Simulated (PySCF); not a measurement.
# La(HCOO)3 at several levels of theory

Computed with PySCF 2.14.0 (density fitting, no spin-orbit coupling) at the geometry relaxed with TPSS:

```xyz
13
La(HCOO)3 (singlet)
La    0.0000    0.0000    0.0000
O     2.2160   -0.1202    1.1077
O     2.2160    0.1202   -1.1077
C     2.8354    0.0000    0.0000
H     3.9479    0.0000    0.0000
O    -1.0039    1.9792    1.1077
O    -1.2121    1.8590   -1.1077
C    -1.4177    2.4556    0.0000
H    -1.9739    3.4190    0.0000
O    -1.2121   -1.8590    1.1077
O    -1.0039   -1.9792   -1.1077
C    -1.4177   -2.4555    0.0000
H    -1.9740   -3.4189    0.0000
```

```tsv
level	basis	state	HOMO (eV)	gap (eV)	charge on La1 (e)	population of f-type functions on La1 (polarisation alone where 4f lies in the core)	dipole about the centre of mass (D)	largest force component (eV/Å)
TPSS	La lcecp-1-SVP with ECP46, O def2-SVP, C def2-SVP, H def2-SVP	singlet	-7.14	5.42	1.22	0.08	0.00	0.02
PBE0	the same	singlet	-8.80	7.76	1.33	0.08	0.00	0.99
CAM-B3LYP	the same	singlet	-10.21	10.20	1.29	0.08	0.00	1.04
BLYP	the same	singlet	-6.91	5.15	1.08	0.08	0.00	0.37
TPSS	La lcecp-1-TZVP with ECP46, O def2-TZVP, C def2-TZVP, H def2-TZVP	singlet	-7.18	5.43	1.58	0.12	0.00	0.32
```

In the lcecp rows the 4f levels are missing from HOMO and gap, and the state counts the valence alone.

Charges are Mulliken's, which hang on the basis. The relaxation used the grid (50, 194), these runs (75, 302) or, all-electron (x2c bases, spin-free X2C Hamiltonian), (99, 590).

(1) What does r2SCAN with La lcecp-1-SVP with ECP46, O def2-SVP, C def2-SVP, H def2-SVP give here?

No frequency check is given that shows the relaxed geometry to be a minimum.

## Answers

(1) state singlet, HOMO (eV) -7.47, gap (eV) 5.76, charge on La1 (e) 1.31, population of f-type functions on La1 (polarisation alone where 4f lies in the core) 0.07, dipole about the centre of mass (D) 0.00, largest force component (eV/Å) 0.55. Time: 17 s on 4 threads of Arm Neoverse V2, on a shared host, from an already converged density.
